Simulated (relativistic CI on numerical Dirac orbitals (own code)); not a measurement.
# Energy levels of Ds⁶⁷⁺

Calculated at this level of theory: Dirac-Coulomb-Breit CI, KLI orbitals optimised for each configuration, QED by a radiative potential, unscaled Slater integrals (own radial code, finite nucleus).

Configuration list (outside the closed core [Ar] 3d10): 4s²4p⁶4d⁷, 4s²4p⁶4d⁶4f, 4s²4p⁵4d⁸, 4s²4p⁵4d⁷4f, 4s4p⁶4d⁸, 4s4p⁶4d⁷4f, 4s²4p⁶4d⁶5s, 4s²4p⁶4d⁵4f5s, 4s²4p⁶4d⁶5p, 4s²4p⁵4d⁷5s, 4s²4p⁶4d⁶5f, 4s²4p⁶4d⁵5s5p, 4p⁶4d⁸4f, 4s²4p⁶4d⁶6s, 4s4p⁶4d⁷5s, 4p⁶4d⁹, 4p⁵4d¹⁰, 4p⁵4d⁹4f, 4s²4p⁶4d⁵5s², 4s²4p⁶4d⁴4f5s², 4s²4p⁵4d⁵4f5s², 4s4p⁶4d⁵4f5s², 4p⁶4d⁸5s, 4p⁵4d⁹5s, 4p⁵4d⁸4f5s, 4p⁶4d⁷5s², 4p⁶4d⁶4f5s², 4p⁵4d⁸5s², 4p⁵4d⁷4f5s². Double excitations out of closed p, d and f shells are left out; levels of such configurations are missing from the list, as are those of other unlisted configurations, and high levels can miss mixing partners.

The lowest level is 4s²4p⁶4d⁷ ⁴F9/2, with 51 % of that term; Hund's rules for 4s²4p⁶4d⁷ give ⁴F with J = 9/2, in agreement.

```csv
No.,Configuration,Term,J,E (eV),%,Landé g,Lifetime (s),jj configuration (%)
1,4s²4p⁶4d⁷,⁴F,9/2,0.000,51,1.199,,4d5/2^3 (99)
2,4s²4p⁶4d⁷,²P,3/2,9.430,49,1.197,,4d5/2^3 (99)
3,4s²4p⁶4d⁷,²D,5/2,15.963,53,1.199,1.29e-01,4d5/2^3 (99)
4,4s²4p⁶4d⁷,⁴F,7/2,138.162,80,1.162,2.88e-08,4d3/2^3 4d5/2^4 (99)
5,4s²4p⁶4d⁷,⁴F,9/2,142.570,41,1.115,5.34e-08,4d3/2^3 4d5/2^4 (99)
6,4s²4p⁶4d⁷,⁴P,3/2,145.599,38,1.053,3.03e-08,4d3/2^3 4d5/2^4 (100)
7,4s²4p⁶4d⁷,⁴P,5/2,147.122,55,1.366,5.24e-08,4d3/2^3 4d5/2^4 (99)
8,4s²4p⁶4d⁷,²P,1/2,147.929,52,1.620,4.38e-08,4d3/2^3 4d5/2^4 (100)
9,4s²4p⁶4d⁷,²H,11/2,148.605,100,1.079,6.18e-07,4d3/2^3 4d5/2^4 (100)
10,4s²4p⁶4d⁷,²F,7/2,154.417,63,1.047,2.51e-07,4d3/2^3 4d5/2^4 (99)
11,4s²4p⁶4d⁷,²F,5/2,156.479,54,1.025,1.22e-07,4d3/2^3 4d5/2^4 (99)
12,4s²4p⁶4d⁷,²D,3/2,171.155,88,0.813,9.62e-08,4d3/2^3 4d5/2^4 (99)
13,4s²4p⁶4d⁷,⁴F,5/2,281.404,70,1.073,1.66e-08,4d3/2^2 4d5/2^5 (99)
14,4s²4p⁶4d⁷,⁴P,3/2,284.536,37,1.132,1.94e-08,4d3/2^2 4d5/2^5 (99)
15,4s²4p⁶4d⁷,²H,9/2,287.846,54,1.004,3.15e-08,4d3/2^2 4d5/2^5 (100)
16,4s²4p⁶4d⁷,⁴P,1/2,288.797,52,1.695,2.58e-08,4d3/2^2 4d5/2^5 (100)
17,4s²4p⁶4d⁷,²G,7/2,289.452,48,1.024,3.14e-08,4d3/2^2 4d5/2^5 (99)
18,4s²4p⁶4d⁷,²D,5/2,307.704,63,1.164,2.75e-08,4d3/2^2 4d5/2^5 (99)
19,4s²4p⁶4d⁶4f,⁴G°,9/2,364.475,22,1.074,7.04e-11,4d5/2^2 4f5/2 (99)
20,4s²4p⁶4d⁶4f,⁴F°,7/2,369.576,21,1.132,3.95e-11,4d5/2^2 4f5/2 (99)
21,4s²4p⁶4d⁶4f,⁴H°,11/2,369.611,21,1.099,4.74e-10,4d5/2^2 4f5/2 (97)
22,4s²4p⁶4d⁶4f,⁴D°,5/2,372.210,19,1.200,8.04e-11,4d5/2^2 4f5/2 (99)
23,4s²4p⁶4d⁶4f,⁴D°,3/2,373.000,25,1.081,4.78e-10,4d5/2^2 4f5/2 (99)
24,4s²4p⁶4d⁶4f,⁴D°,1/2,373.306,55,0.364,7.15e-11,4d5/2^2 4f5/2 (98)
25,4s²4p⁶4d⁶4f,²I°,13/2,375.971,25,1.071,3.36e-04,4d5/2^2 4f5/2 (99)
26,4s²4p⁶4d⁶4f,²F°,5/2,376.123,25,1.015,1.17e-10,4d5/2^2 4f5/2 (99)
27,4s²4p⁶4d⁶4f,⁴P°,3/2,378.359,18,1.329,3.63e-11,4d5/2^2 4f5/2 (98)
28,4s²4p⁶4d⁶4f,²H°,9/2,379.659,24,1.035,1.05e-08,4d5/2^2 4f5/2 (99)
29,4s²4p⁶4d⁶4f,²G°,7/2,382.861,22,1.039,5.97e-10,4d5/2^2 4f5/2 (97)
30,4s²4p⁶4d⁶4f,²F°,5/2,396.391,34,0.891,5.24e-10,4d5/2^2 4f5/2 (96)
31,4s²4p⁶4d⁶4f,⁴H°,13/2,414.072,40,1.167,7.71e-07,4d5/2^2 4f7/2 (98)
32,4s²4p⁶4d⁶4f,²F°,7/2,415.761,30,1.177,1.80e-11,4d5/2^2 4f7/2 (97)
33,4s²4p⁶4d⁶4f,⁴I°,15/2,417.625,44,1.171,2.10e-06,4d5/2^2 4f7/2 (100)
34,4s²4p⁶4d⁶4f,⁴F°,9/2,420.936,26,1.180,3.74e-12,4d5/2^2 4f7/2 (89)
35,4s²4p⁶4d⁶4f,⁴G°,11/2,422.658,39,1.173,3.51e-10,4d5/2^2 4f7/2 (97)
36,4s²4p⁶4d⁶4f,²D°,3/2,423.660,31,1.118,1.41e-11,4d5/2^2 4f7/2 (95)
37,4s²4p⁶4d⁶4f,²P°,1/2,424.620,31,1.276,6.59e-12,4d5/2^2 4f7/2 (88)
38,4s²4p⁶4d⁶4f,⁴F°,9/2,426.183,30,1.168,1.71e-11,4d5/2^2 4f7/2 (98)
39,4s²4p⁶4d⁷,²D,3/2,430.172,48,0.808,1.31e-08,4d3/2 4d5/2^6 (100)
40,4s²4p⁶4d⁶4f,²D°,5/2,433.734,20,1.143,2.76e-12,4d5/2^2 4f7/2 (85)
41,4s²4p⁶4d⁶4f,⁴G°,11/2,436.404,25,1.143,8.53e-13,4d5/2^2 4f7/2 (84)
42,4s²4p⁶4d⁶4f,²D°,3/2,442.942,25,1.191,1.14e-12,4d5/2^2 4f7/2 (92)
43,4s²4p⁶4d⁶4f,²F°,5/2,444.011,22,1.135,1.50e-12,4d5/2^2 4f7/2 (87)
44,4s²4p⁶4d⁶4f,²F°,7/2,444.740,31,1.145,8.24e-12,4d5/2^2 4f7/2 (93)
45,4s²4p⁶4d⁶4f,²F°,7/2,445.832,21,1.142,1.44e-12,4d5/2^2 4f7/2 (85)
```

Energies count from the lowest computed level; ° marks odd parity; lifetimes are radiative, by E1, M1, E2, M2, E3 decay to levels of this space only; some are left blank where a channel outside the calculation adds to the decay or the decay crosses a small, uncertain gap. Filled j subshells are mostly left out of the jj labels.

The mean weight of the leading LS term, summed over parents, in these 45 levels is 40 %, and that of the leading jj configuration (from the same eigenvectors) 97 %, so jj coupling describes them better and the LS labels are nominal.

At this charge energies of transitions that change n are usually good to better than 1 %, and those within a shell (Δn = 0) to a few per cent.

LS names give the leading component of a level, which can be under half, so a name can repeat, a term be missing and a line seem to break the LS rules.

Cost: the calculation behind this took 11 s of wall time on one thread of Intel Xeon Platinum 8559C (Emerald Rapids). The host was shared with other jobs.
